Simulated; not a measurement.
`B[O][Al]([OH])[F]` + `CN(C)[SiH3]` → `BN(C)C` + `[OH][Al]([F])[O][SiH3]`  (redistribution)

Calculated with an electronic-structure code (gas phase, PBE0-D4/def2-TZVP geometries, no zero-point term in ΔE). CBS: MP2 limit from def2 TZ/QZ plus the TZ coupled-cluster correction, frozen cores. DFT in def2-TZVPP. One conformer a species, not always the lowest.

`B[O][Al]([OH])[F]`:

Cartesian coordinates in Å:
```
B 0.665 -1.544 -0.991
O 0.103 -0.482 -0.409
Al -0.568 0.857 0.317
O 0.084 1.426 1.754
F -1.856 1.583 -0.393
H 1.558 -1.382 -1.781
H 0.268 -2.646 -0.717
H -0.256 2.188 2.221
```

`CN(C)[SiH3]`:

Z-matrix (Å, degrees):
```
C
N 1 1.442
H 1 1.101 2 112.8
H 1 1.097 2 110.4 3 -120.2
H 1 1.092 2 110.5 3 120.8
C 2 1.442 1 113.7 3 62.5
Si 2 1.717 1 120.9 3 -94.0
H 6 1.092 2 110.5 1 176.7
H 6 1.097 2 110.4 1 57.7
H 6 1.101 2 112.8 1 -62.5
H 7 1.487 2 107.9 1 -42.4
H 7 1.487 2 107.9 1 -162.7
H 7 1.497 2 115.3 1 77.4
```

`BN(C)C`:

Z-matrix (Å, degrees):
```
C
N 1 1.445
H 1 1.096 2 110.9
H 1 1.088 2 109.9 3 -120.3
H 1 1.096 2 110.9 3 119.4
C 2 1.445 1 113.1 3 -59.7
B 2 1.385 1 123.4 3 120.3
H 6 1.096 2 110.9 1 59.7
H 6 1.096 2 110.9 1 -59.6
H 6 1.088 2 109.9 1 -180.0
H 7 1.198 2 118.9 1 -180.0
H 7 1.198 2 118.9 1 0.0
```

`[OH][Al]([F])[O][SiH3]`:

```xyz
9

O     2.755    0.395    0.379
Al    1.426    0.074   -0.597
F     1.707   -0.148   -2.195
O    -0.132   -0.022   -0.008
Si   -1.736   -0.174    0.218
H     2.686    0.539    1.321
H    -2.477    0.671   -0.755
H    -2.144   -1.593    0.039
H    -2.085    0.258    1.597
```

```
       level  ΔE (kJ/mol)
      B97M-V        -84.3
HF/CBS(def2)        -82.7
```

(1) What does CCSD(T)/CBS give? (Estimate.)

Largest T1 diagnostic among the species: 0.013.

Results:

(1) Computed: -89.6 kJ/mol. The listed levels differ from it by 5.3, 6.9 kJ/mol.

In def2-TZVPP, CCSD(T) changes the Hartree–Fock value by −7.3 kJ/mol (the triples alone add −1.0 kJ/mol) and MP2 changes it by −7.3 kJ/mol. Leaving LDA and LC-ωPBE aside and taking each functional with its dispersion term where it has one, the values, not all of them listed here, spread over 8.0 kJ/mol, from B2PLYP to revPBE-D4. LDA lies −3.3 kJ/mol from PBE without D4.

CCSD(T)/CBS has its own doubt, a few kJ/mol and more with outer-core shells, so smaller differences from it don't rank the levels.

Wall-clock times of runs on species here (8 to 13 atoms): revPBE-D4/def2-TZVPP single point (4 runs), 1.3 to 4.9 s each on 2 to 4 threads; PBE-D4/def2-TZVPP single point (4 runs), 1.6 to 6.5 s each on 2 to 4 threads; LC-wPBE/def2-TZVPP single point, 3 s on 2 threads; B97M-V/def2-TZVPP single point (4 runs), 4.3 to 20 s each on 2 to 4 threads; CCSD(T)/def2-TZVPP single point (4 runs), 70 s to 3.8 min each on 2 to 4 threads; PBE0-D4/def2-TZVP vibrational analysis (4 runs), 81 s to 5 min each on 2 to 4 threads. They ran on various Arm Neoverse and Intel Xeon processors (where recorded). Some hosts were shared, and the program was a development build.
